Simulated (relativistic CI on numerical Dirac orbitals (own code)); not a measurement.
Computed by Dirac-Coulomb-Breit CI, KLI orbitals optimised for each configuration, model QED (radiative potential, 1s self-energy scaled to tabulated hydrogen-like ionisation energies up to Z = 110 and extrapolated), unscaled Slater integrals (own radial code, finite nucleus).

Configuration list (outside the closed core [Kr] 4d10): 4f14.5s2.5p5, 4f14.5s2.5p4.5d, 4f14.5s.5p6, 4f14.5s2.5p4.5f, 4f14.5s.5p5.5d, 4f14.5s2.5p4.5g, 4f14.5s.5p5.5f, 4f14.5s2.5p3.5d.5f, 4f14.5s2.5p4.6s, 4f14.5s.5p5.5g, 4f13.5s2.5p6, 4f14.5s.5p4.5d2, 4f14.5p6.5d, 4f14.5s2.5p4.6p, 4f14.5s2.5p3.5f.6s, 4f14.5p6.5f, 4f14.5s.5p4.5d.6s, 4f14.5s2.5p4.6d, 4f14.5s.5p5.6s, 4f14.5p6.6s, 4f14.5s2.5p3.5f.5g, 4f13.5s2.5p5.5d, 4f14.5s.5p4.5d.5g, 4f14.5p5.5d2, 4f14.5p4.5d3, 4f14.5p4.5d2.5f, 4f14.5p4.5d2.5g, 4f14.5s2.5p3.5d.6s, 4f14.5s2.5p2.5d2.6s, 4f14.5s2.5p2.5d.5f.6s, 4f14.5s.5p3.5d2.6s, 4f14.5s2.5p2.5d.5g.6s, 4f14.5s.5p3.5d.5f.6s, 4f14.5s2.5p3.6s2, 4f14.5s2.5p2.5d.6s2, 4f14.5s2.5p2.5f.6s2, 4f14.5s.5p3.5d.6s2, 4f14.5s2.5p2.5g.6s2, 4f14.5s.5p3.5f.6s2. Double excitations out of closed p, d and f shells are left out; levels of such configurations are missing from the list, as are those of other unlisted configurations, and high levels can miss mixing partners. These lack a partner that the ground configuration has and come out too high: 4f14.5s2.5p4.6s, 4f13.5s2.5p6, 4f14.5s2.5p4.6p, 4f14.5s2.5p4.6d, 4f13.5s2.5p5.5d.

At this charge energies of transitions that change n are usually good to better than 1 %, and those within a shell (Δn = 0) to a few per cent.

Outline of the computed level scheme of Ts LI. Lowest level of each configuration: 4f14.5s2.5p5 2P°_3/2 at 0.000 eV; 4f14.5s2.5p4.5d 4D_3/2 at 178.865 eV; 4f14.5s2.5p4.5f 2F°_5/2 at 473.392 eV; 4f14.5s.5p6 2S_1/2 at 486.498 eV; 4f14.5s2.5p4.6s 4P_5/2 at 595.252 eV; 4f14.5s2.5p3.5d.5f 4I_9/2 at 649.230 eV.

Some strong electric-dipole decays among the lowest 45 levels: 4f14.5s2.5p4.5d 2P_1/2 → 4f14.5s2.5p5 2P°_3/2 (1.9e+13 s⁻¹); 4f14.5s2.5p4.5d 2D_5/2 → 4f14.5s2.5p5 2P°_3/2 (1.4e+13 s⁻¹); 4f14.5s2.5p4.5d 2P_3/2 → 4f14.5s2.5p5 2P°_3/2 (1.3e+13 s⁻¹); 4f14.5s2.5p4.6s 2P_3/2 → 4f14.5s2.5p5 2P°_3/2 (1.3e+13 s⁻¹); 4f14.5s.5p6 2S_1/2 → 4f14.5s2.5p5 2P°_3/2 (7.5e+12 s⁻¹); 4f14.5s2.5p4.6s 2S_1/2 → 4f14.5s2.5p5 2P°_3/2 (7.1e+12 s⁻¹); 4f14.5s2.5p4.5d 2P_1/2 → 4f14.5s2.5p5 2P°_1/2 (4.0e+12 s⁻¹); 4f14.5s2.5p4.5d 2D_3/2 → 4f14.5s2.5p5 2P°_1/2 (3.1e+12 s⁻¹).

LS names give the leading component of a level, which can be under half, so a name can repeat, a term be missing and a line seem to break the LS rules.

The run behind this took 8 s of wall time on one thread of Intel Xeon 6975P-C (Granite Rapids). The host was shared, so the time is rough.
